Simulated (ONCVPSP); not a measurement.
## Building the ONCV potential for francium (PBEsol, fully relativistic).

| Quantity | Value |
| --- | --- |
| Element | Fr |
| Generator | ONCVPSP 4.0.1 |
| Type | optimised norm-conserving Vanderbilt (ONCV) |
| Functional | PBEsol |
| Relativity | fully relativistic |
| Frozen core | [Xe] 4f14 5d10 |
| Valence charge | 9 |
| Reference configuration | 6s2 6p6 7s0.75 (charge +0.25) |
| Partial waves | 6s+7s: rc 2.35 bohr, ncon 4, nbas 7, qcut 5.4 1/bohr, 2 projectors; 6p: rc 2.75 bohr, ncon 3, nbas 7, qcut 5.1 1/bohr, 3 projectors, debl 0.7 Ha; d scattering state at 0.36 Ha: rc 2.10 bohr, ncon 5, nbas 10, qcut 5.1 1/bohr, 2 projectors, debl 3.2 Ha |
| Local potential | polynomial inside 1.95 bohr (lpopt 2, dvloc0 0 Ha) |
| Core correction | none |

Open shells are filled in proportion to 2j + 1.

All-electron outer shells of the reference configuration (PBEsol, scalar-relativistic, ld1.x):

```
shell  level (eV)  outermost node (bohr)  outermost maximum (bohr)
   6s      -29.73                   0.88                      1.58
   6p      -13.43                   1.01                      1.93
   7s       -3.03                   2.11                      4.47
```

Task: Does the generator finish with these settings?

Result: No. ONCVPSP 4.0.1 stopped with "ERROR pspot: first pseudo wave function has node, program will stop": the optimised pseudo-wave of the first projector has a node, so the radial equation cannot be inverted for a potential. It happened in the s channel.

Timing: the ONCVPSP run behind this lasted 0.53 s of wall time on one thread (processor not recorded).
